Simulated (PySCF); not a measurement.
# Correlation energy of Cu²⁺ (copper, charge +2)

[Ar] 3d8 4p1, one real determinant (an excited configuration). All numbers are calculated (PySCF 2.14, no relativity, point nucleus, in def2-TZVPPD (6s6p4d2f1g, 67 functions)). Frozen: [Ne]; 17 electrons correlated.

```json
{"level": "CCSD", "correlation energy (mhartree)": "-529.65"}
{"level": "(T)", "correlation energy (mhartree)": "-8.25"}
{"level": "CCSD(T)", "correlation energy (mhartree)": "-537.90"}
```

Diagnostics: T1 = 0.0074, D1 = 0.0239, largest double amplitude 0.029.

The real determinant used has ⟨L²⟩ near 14 against 20 for a pure G term, so it mixes terms.

Cost of the coupled-cluster step: of the order of 50 core-seconds, for 17 correlated electrons.

The reference is one real determinant that mixes LS terms of this configuration.

This basis was not built for core-valence correlation, so the inner-shell part is incomplete.
